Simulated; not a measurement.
Cm3+, 93 electrons, occupied as [Rn] 5f7.

Calculated with a radial shooting solver on a logarithmic mesh with Libxc functionals: Dirac Kohn-Sham, PBE, spin-unpolarised, spherical densities, point nucleus; open shells fill j = l - 1/2 first.

Energy parts (eV):
| part | energy |
|---|---|
| total | -853488.20 |
| kinetic | 1074933.92 |
| electron-nucleus | -2228041.57 |
| Hartree | 313714.07 |
| exchange-correlation | -14094.62 |

Orbitals (lengths in bohr, moments of r in powers of bohr):
orbital  occ.  eigenvalue (eV)      <r>  small-component weight
1s1/2       2        -128666.1  0.01278                1.41e-01
2s1/2       2        -24445.30  0.05281                3.36e-02
2p1/2       2        -23594.00  0.04253                3.37e-02
2p3/2       4        -18849.36  0.05334                2.79e-02
3s1/2       2        -6274.056   0.1378                1.16e-02
3p1/2       2        -5889.057   0.1292                1.15e-02
3p3/2       4        -4783.430   0.1486                9.84e-03
3d3/2       4        -4188.248   0.1278                9.74e-03
3d5/2       6        -3969.803   0.1334                9.33e-03
4s1/2       2        -1657.945   0.2984                4.28e-03
4p1/2       2        -1482.684   0.2961                4.17e-03
4p3/2       4        -1188.241   0.3337                3.52e-03
4d3/2       4        -913.7385   0.3287                3.30e-03
4d5/2       6        -860.4645   0.3397                3.15e-03
4f5/2       6        -499.0512   0.3250                2.81e-03
4f7/2       8        -484.6688   0.3304                2.75e-03
5s1/2       2        -395.6112   0.6137                1.43e-03
5p1/2       2        -325.5116   0.6353                1.33e-03
5p3/2       4        -252.2712   0.7151                1.10e-03
5d3/2       4        -150.3388   0.7902                8.92e-04
5d5/2       6        -139.4239   0.8179                8.40e-04
6s1/2       2         -79.4511    1.344                3.53e-04
6p1/2       2         -58.6634    1.490                2.85e-04
6p3/2       4         -46.5194    1.720                2.13e-04
5f5/2       6         -30.9138    1.192                4.25e-04
5f7/2       1         -29.5025    1.224                4.05e-04

The highest occupied level is 5f7/2 at -29.502 eV. The density falls to 0.001 e/bohr^3 at r = 3.46 bohr. Summed over all electrons, <r^2> = 50.21 bohr^2, which gives a Langevin (diamagnetic) susceptibility term of -39.8 x 10^-6 cm^3/mol.

Run time: the run behind this took 0.2 s of wall time on one thread (processor not recorded).
